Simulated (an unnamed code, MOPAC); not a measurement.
Process, species as SMILES: c1cc1=O -> C=C=C=O

Wanted: isomerisation energy (enthalpy at 298 K), in kcal/mol. Terms: no spin-orbit coupling; dispersion terms only where a functional's name holds one; 6-311+G** with 5d; non-relativistic. Ab initio and DFT rows: single points at B3LYP-D3(BJ) geometries (unnamed code), with unscaled harmonic terms from B3LYP/6-31G* (unnamed code) at its own minima. Semi-empirical rows: MOPAC heats of formation at their own minima for 298 K.

```tsv
species	coefficient	E at B3LYP/6-311+G** (unnamed code), Eh	E at wB97M-V/def2-TZVPD (unnamed code), Eh	H(298 K) - E, kcal/mol	heat of formation at PM3 (MOPAC), kcal/mol
O=c1cc1	-1	-190.70025	-190.65784	26.62	38.78
C=C=C=O	+1	-190.71695	-190.66515	26.88	26.48
```

 1 Eh = 627.5095 kcal/mol.

Q: Compute it at each level from the table.

A: 
- B3LYP/6-311+G**: the sum of coefficient times E is -0.01670 Eh, or -10.48 kcal/mol; the thermal terms add 0.26. Result: -10.2 kcal/mol.
- wB97M-V/def2-TZVPD: the sum of coefficient times E is -0.00731 Eh, or -4.59 kcal/mol; the thermal terms add 0.26. Result: -4.3 kcal/mol.
- PM3: the sum of coefficient times heat of formation is -12.30 kcal/mol; it needs no thermal term.
